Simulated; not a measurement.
Species: C2H8NOSi, SMILES `CN(C)[SiH2][O-]` (charge -1, multiplicity 1).

Problem. Give a relaxed geometry from the program with CAM-B3LYP-D3(BJ)/def2-TZVPD.

Solution. Several could match; the one computed here: the end point of this relaxation (other conformers can exist; outside a Z-matrix the atoms follow the SMILES, hydrogens last).
Z-matrix (Å, degrees):
```
N
C 1 1.4308
H 2 1.0925 1 110.14
H 2 1.1007 3 107.56 1 121.72
H 2 1.1070 3 107.34 4 114.54
C 1 1.4355 2 113.32 3 179.95
H 6 1.0898 1 109.07 2 177.61
H 6 1.1010 7 108.73 1 -121.55
H 6 1.1072 7 107.94 8 -115.42
Si 1 1.7760 2 119.05 3 -34.84
O 10 1.5546 1 114.10 2 -178.94
H 10 1.5160 11 118.72 7 134.46
H 10 1.5278 12 101.72 3 77.86
```
